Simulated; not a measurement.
`CO[SiH](F)Cl` → H• + `CO[Si](F)Cl`• at 298.15 K and 1 bar (homolysis of the H–Si bond).

Calculated with an electronic-structure code (gas phase, PBE0-D4/def2-TZVP geometries, no zero-point term in ΔE). CCSD(T)/CBS adds triple-zeta CCSD(T) − MP2 to the extrapolated MP2 energy (def2 sets, frozen cores). This one scheme is used for every species, atoms too. No spin–orbit coupling; open shells (•) take unrestricted orbitals. Each species was taken in one conformer, which may not be the lowest.

```csv
species,CCSD(T)/CBS energy (Eh),H − E (kJ/mol),S (J/(mol·K))
`CO[SiH](F)Cl`,-964.44325,169.0,350.5
H•,-0.50000,6.2,114.7
`CO[Si](F)Cl`•,-963.77917,144.2,356.7
```

H − E and S are ideal-gas, rigid-rotor, harmonic terms from PBE0-D4/def2-TZVP, for one conformer and one mirror image of each species, with the whole ground term of open shells counted as degenerate. 1 Eh = 2625.50 kJ/mol, R = 8.31446 J/(mol·K).

**Question.** By hand: ΔE, ΔH, ΔS and ΔG.

**Answer.** ΔE = (-0.50000) + (-963.77917) − (-964.44325) = 0.16408 Eh = 430.8 kJ/mol. Δ(H − E) = 6.2 + 144.2 − 169.0 = -18.6, so ΔH = 412.2 kJ/mol. ΔS = 114.7 + 356.7 − 350.5 = 120.9 J/(mol·K). ΔG = 412.2 − 298.15 × (120.9)/1000 = 376.2 kJ/mol.

**Question.** By hand: the equilibrium constant, and the temperature at which ΔG would vanish if ΔH and ΔS stayed fixed.

**Answer.** log₁₀ K = −ΔG/(RT ln 10) = -65.9. ΔG = 0 at ΔH/ΔS = 3409 K, far beyond where these terms or the molecules hold.

The number of gas molecules changes by +1, which sets the sign of ΔS. A doubt of 5 kJ/mol in ΔE shifts log₁₀ K by 0.9 here. Other conformers and mirror images would add mixing entropy, several J/(mol·K) or more a flexible species. These are equilibria of isolated gas molecules and say nothing of rates. Largest T1 diagnostic: 0.013 (customary marks: 0.02 for closed shells, 0.045 for open ones).

Wall times of runs on species here (8 to 9 atoms): PBE0-D4/def2-TZVP relaxation (2 runs), 12 to 31 s each; PBE0-D4/def2-TZVP vibrational analysis (2 runs), 58 to 66 s each. They ran on 4 threads of Intel Xeon 6975P-C (where recorded). Some hosts were shared, and the program was a development build.
